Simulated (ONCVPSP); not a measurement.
Building the ONCV potential for plutonium (PBE, fully relativistic).

- Element: plutonium (Pu)
- Generator: ONCVPSP 4.0.1
- Type: optimised norm-conserving Vanderbilt (ONCV)
- Functional: PBE
- Relativity: fully relativistic
- Frozen core: [Xe] 4f14 5d10
- Valence charge: 16
- Reference configuration: 5f6 6s2 6p6 7s2
- Partial waves: 6s+7s: rc 2.40 bohr, ncon 4, nbas 7, qcut 4.1 1/bohr, 2 projectors; 6p: rc 2.90 bohr, ncon 4, nbas 7, qcut 5.6 1/bohr, 2 projectors, debl 3.5 Ha; d scattering state at 0.39 Ha: rc 2.25 bohr, ncon 5, nbas 8, qcut 5 1/bohr, 3 projectors, debl 2.3 Ha; 5f: rc 1.60 bohr, ncon 4, nbas 8, qcut 10.8 1/bohr, 2 projectors, debl 4 Ha
- Local potential: polynomial inside 1.10 bohr (lpopt 5, dvloc0 4 Ha)
- Core correction: Teter function, parameters optimised by the program

Open shells are filled in proportion to 2j + 1.

In the d channel the program set the typed energies aside and used 0.050, 2.350, 4.650 Ha (j = l + 1/2; the other j can differ).

All-electron outer shells of the reference configuration (PBE, scalar-relativistic, ld1.x):

```tsv
shell	level (eV)	outermost node (bohr)	outermost maximum (bohr)
6s	-49.01	0.75	1.29
6p	-22.38	0.85	1.56
7s	-3.85	1.69	3.47
5f	-1.97	0.42	0.99
```

What the tests gave:

```json
{
  "Cutoffs needed": "45 Ha and 50 Ha (the cutoffs (Ha) at which the residual kinetic energy of the hardest occupied pseudo-wave falls to 1 and 0.1 mHa per electron)",
  "Ghost test": "ghosts flagged at negative energy: s at -144.8 eV; GHOST(+) flagged for p3/2 at 5.2 eV, p1/2 at 51.6 eV, d5/2 at 164.4 eV, d3/2 at 183.4 eV; a true bound ghost makes a file unfit for plane-wave use",
  "Configuration tests": "3 of 4 tests not solved or not reliable",
  "rms error of d²Exc/dni dnj": "7.22 mHa without and 1.48 mHa with the model core"
}
```

Generation and tests took about 8.8 s on one core of a shared server CPU.
